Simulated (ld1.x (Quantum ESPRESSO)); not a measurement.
# Pseudopotential generation for cerium (Ce): TM, PBE, scalar-relativistic.

The input file (ld1.x (Quantum ESPRESSO) 7.5):

```
&input
   title='Ce', zed=58., rel=1, dft='PBE', iswitch=3,
   config='[Xe] 4f1 5d1.5 6s1.5 6p0',
   nld=4, rlderiv=3.55, eminld=-5.0, emaxld=5.0, deld=0.02
 /
 &inputp
   pseudotype=2, tm=.true., lloc=0,
   nlcc=.true.,
   file_pseudopw='Ce.UPF', file_wfcaegen='ae.wfc', file_wfcncgen='nc.wfc', file_beta='beta', file_chi='chi'
 /
4
5P  2  1   6.00   0.00  2.30  2.30  0.0
5D  3  2   1.50   0.00  3.25  3.25  0.0
4F  4  3   1.00   0.00  1.10  1.10  0.0
5S  1  0   2.00   0.00  2.20  2.20  0.0
 &test
   configts(1)='4f1 5s2 5p6 5d1.5 6s1.5 6p0'
 /
```

Command:

```bash
ld1.x < Ce.in > Ce.out
```

The program printed (shortened: banner, matrices, multipoles, cross overlaps and the repeated all-electron block are left out):

```
[... start of the log left out ...]
     s(6S/6S) =  1.000000  <r> =   4.4451  <r2> =   22.4313  r(max) =   3.8174
     s(6P/6P) =  1.000000  <r> =   6.1680  <r2> =   43.7717  r(max) =   5.0257

     ------------------------ End of All-electron run ------------------------

     --------------------- Generating NC pseudopotential ---------------------

      Generating local pot.: lloc=0, matching radius rcloc =   2.2000

      Computing core charge for nlcc:

       r > 1.09 : true rho core
       r < 1.09 : rho core = a sin(br)/r    a=  16.33  b=   2.48

      Integrated core pseudo-charge :  10.62

      Wfc   5P  rcut= 2.315  Using Troullier-Martins method

      Wfc   5D  rcut= 3.286  Using Troullier-Martins method

      Wfc   4F  rcut= 1.094  Using Troullier-Martins method

     ------------------- End of pseudopotential generation -------------------

     Computing logarithmic derivative in   3.56380

       Warning: n=4, l=3 expected 0 nodes, found 1
       Setting wfc to zero for this iteration
       (This warning will only be printed once per wavefunction)

 %%%%%%%%%%%%%%%%%%%%%%%%%%%%%%%%%%%%%%%%%%%%%%%%%%%%%%%%%%%%%%%%%%%%%%%%%%%%%%
     Error in routine run_pseudo (1):
     Errors in PS-KS equation
 %%%%%%%%%%%%%%%%%%%%%%%%%%%%%%%%%%%%%%%%%%%%%%%%%%%%%%%%%%%%%%%%%%%%%%%%%%%%%%

     stopping ...
```

The run stopped because the pseudo-atom solver did not find the valence states with the expected number of nodes, which is the usual sign of a ghost state.

The run took about 0.63 s on one core of a shared server CPU.
